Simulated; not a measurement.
Reactions of C3H5NSe (`CC([SeH])=C=N`).

Program: an electronic-structure code. Geometries: PBE0-D4/def2-TZVP. ΔE: electronic, gas phase. CBS: MP2 limit from def2 TZ/QZ plus the TZ coupled-cluster correction, frozen cores. This one scheme is used for every species. Functionals use def2-TZVPP. Elements past krypton have def2 core potentials. For Ge, Se, Sn outer-core shells are correlated without core-valence functions, which leaves a few kJ/mol of doubt a bond. Scalar relativity is left out up to krypton. One conformer a species, not always the lowest.

```tsv
reaction	CCSD(T)/CBS(def2) (eV)
`CC([SeH])=C=N` + `COCF` → `COC(F)[SeH]` + `CC=C=N`	0.15
`CC([SeH])=C=N` + `N=C=C[SiH3]` → `N=C=C([SiH3])[SeH]` + `CC=C=N`	0.03
`CC([SeH])=C=N` + `[Cl][GeH2][Cl]` → `[Cl][GeH]([Cl])[SeH]` + `CC=C=N`	-1.02
`CC([SeH])=C=N` + `CO[SiH2][SiH3]` → `CO[SiH2][SeH]` + `CC([SiH3])=C=N`	?
`CC([SeH])=C=N` + PH₃ → `P[SeH]` + `CC=C=N`	-0.56
`CC([SeH])=C=N` + `[Cl][SnH2][Cl]` → `[Cl][SnH]([Cl])[SeH]` + `CC=C=N`	-1.27
`CC([SeH])=C=N` + `N=C(O)[SiH3]` → `N=C(O)[SiH2][SeH]` + `CC=C=N`	?
```

(1) Fill in the missing values. (Best estimate.)

Largest T1 diagnostic: 0.015, for `N=C=C[SiH3]`.

## Answers

(1) Computed: `CC([SeH])=C=N` + `CO[SiH2][SiH3]` → `CO[SiH2][SeH]` + `CC([SiH3])=C=N`: -1.33 eV; `CC([SeH])=C=N` + `N=C(O)[SiH3]` → `N=C(O)[SiH2][SeH]` + `CC=C=N`: -0.90 eV.

Wall-clock times of runs on species here (4 to 12 atoms): PBE0-D4/def2-TZVPP single point (17 runs), 0.65 to 4.3 s each; PBE0-D4/def2-TZVP vibrational analysis (14 runs), 8.5 s to 3.4 min each. They ran on 2 to 4 threads of various Arm Neoverse and Intel Xeon processors (where recorded). Some hosts were shared, so the times are rough. The program was a development build.
